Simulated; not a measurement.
Reactions of CH₉AlSiSn (`[CH3][SnH]([AlH2])[SiH3]`).

Program: an electronic-structure code. Geometries: PBE0-D4/def2-TZVP. ΔE: electronic, gas phase. CCSD(T)/CBS is the MP2 limit (def2-TZVPP, def2-QZVPP) plus CCSD(T) − MP2 in def2-TZVPP, frozen cores. This one scheme is used for every species. Double bonds are as drawn, so ΔE can hold a change between cis and trans. Functionals use def2-TZVPP. B3LYP here is the variant with VWN-RPA as its local correlation; programs differ in this. def2 core potentials past Kr. For Ge, Sn outer-core shells are correlated without core-valence functions, which leaves a few kJ/mol of doubt a bond. Scalar relativity is left out up to krypton. Each species was taken in one conformer, which may not be the lowest.

```json
{"reaction": "`[CH3][SnH]([AlH2])[SiH3]` + `CN[SiH2]O` → `O[SiH2][NH][AlH2]` + `[CH3][SnH]([CH3])[SiH3]`", "PBE0-D4 (kJ/mol)": "-112", "B3LYP-D4 (kJ/mol)": "-123", "B2PLYP (kJ/mol)": "-129"}
{"reaction": "`[CH3][SnH]([AlH2])[SiH3]` + `[CH3][GeH]([F])[SiH3]` → `[CH3][SnH]([CH3])[SiH3]` + `[F][GeH]([AlH2])[SiH3]`", "PBE0-D4 (kJ/mol)": "33", "B3LYP-D4 (kJ/mol)": "29", "B2PLYP (kJ/mol)": "32"}
{"reaction": "`[CH3][SnH]([AlH2])[SiH3]` + `[NH2][AlH2]` → `[AlH2][NH][AlH2]` + `[CH3][SnH2][SiH3]`", "PBE0-D4 (kJ/mol)": "-44", "B3LYP-D4 (kJ/mol)": "-55", "B2PLYP (kJ/mol)": "-58"}
{"reaction": "`[CH3][SnH]([AlH2])[SiH3]` + `CN[SiH2]CN` → `NC[SiH2][NH][AlH2]` + `[CH3][SnH]([CH3])[SiH3]`", "PBE0-D4 (kJ/mol)": "-114", "B3LYP-D4 (kJ/mol)": "-125", "B2PLYP (kJ/mol)": "-132"}
{"reaction": "`[CH3][SnH]([AlH2])[SiH3]` + `N=C=CO` → `N=C=C[O][AlH2]` + `[CH3][SnH2][SiH3]`", "PBE0-D4 (kJ/mol)": "-87", "B3LYP-D4 (kJ/mol)": "-104", "B2PLYP (kJ/mol)": "-106"}
{"reaction": "`[CH3][SnH]([AlH2])[SiH3]` + `C/N=C(\\N)O` → `N/C(O)=[N]\\[AlH2]` + `[CH3][SnH]([CH3])[SiH3]`", "PBE0-D4 (kJ/mol)": "-99", "B3LYP-D4 (kJ/mol)": "-113", "B2PLYP (kJ/mol)": "-116"}
{"reaction": "`[CH3][SnH]([AlH2])[SiH3]` + `C=NC=N` → `C=N/C=N/[SiH3]` + `[CH3][SnH2][AlH2]`", "PBE0-D4 (kJ/mol)": "3", "B3LYP-D4 (kJ/mol)": "-8", "B2PLYP (kJ/mol)": "-10"}
{"reaction": "`[CH3][SnH]([AlH2])[SiH3]` + `CB(C)N` → `CB(C)N[SiH3]` + `[CH3][SnH2][AlH2]`", "PBE0-D4 (kJ/mol)": "5", "B3LYP-D4 (kJ/mol)": "-5", "B2PLYP (kJ/mol)": "-6"}
{"reaction": "`[CH3][SnH]([AlH2])[SiH3]` + `F[SiH2][GeH3]` → `[CH3][SnH2][SiH3]` + `F[SiH]([AlH2])[GeH3]`", "PBE0-D4 (kJ/mol)": "41", "B3LYP-D4 (kJ/mol)": "43", "B2PLYP (kJ/mol)": "47"}
{"reaction": "`[CH3][SnH]([AlH2])[SiH3]` + `C=C(C)Cl` → `[CH3][SnH]([SiH3])[Cl]` + `C=[C](C)[AlH2]`", "PBE0-D4 (kJ/mol)": "-95", "B3LYP-D4 (kJ/mol)": "-107", "B2PLYP (kJ/mol)": "-108"}
```

Q: Give the CCSD(T)/CBS values in the same order. (Estimate.)

A: Computed: -131, 32, -52, -133, -97, -111, -2, -4, 49, -106 kJ/mol.

Largest T1 diagnostic: 0.015, for `N=C=C[O][AlH2]`.

Wall-clock times of runs on species here (6 to 15 atoms): PBE0-D4/def2-TZVPP single point (25 runs), 1.3 to 4.8 s each on 2 to 4 threads, plus one NVIDIA H100 GPU for one of the runs; B3LYP-D4/def2-TZVPP single point (25 runs), 1.9 to 9 s each on 2 to 4 threads, plus one NVIDIA H100 GPU for one of the runs; MP2/def2-QZVPP single point (24 runs), 3.5 to 44 s each on 2 to 4 threads, plus one NVIDIA H100 GPU for one of the runs; CCSD(T)/def2-QZVPP single point, 77 s on 2 threads; CCSD(T)/def2-TZVPP single point (25 runs), 3.9 s to 20 min each on 2 to 4 threads, plus one NVIDIA H100 GPU for one of the runs; PBE0-D4/def2-TZVP vibrational analysis (19 runs), 46 s to 4.8 min each on 2 to 4 threads. They ran on various AMD EPYC, Arm Neoverse and Intel Xeon processors (where recorded). Some hosts and some GPUs were shared, so the times are rough. The program was a development build.
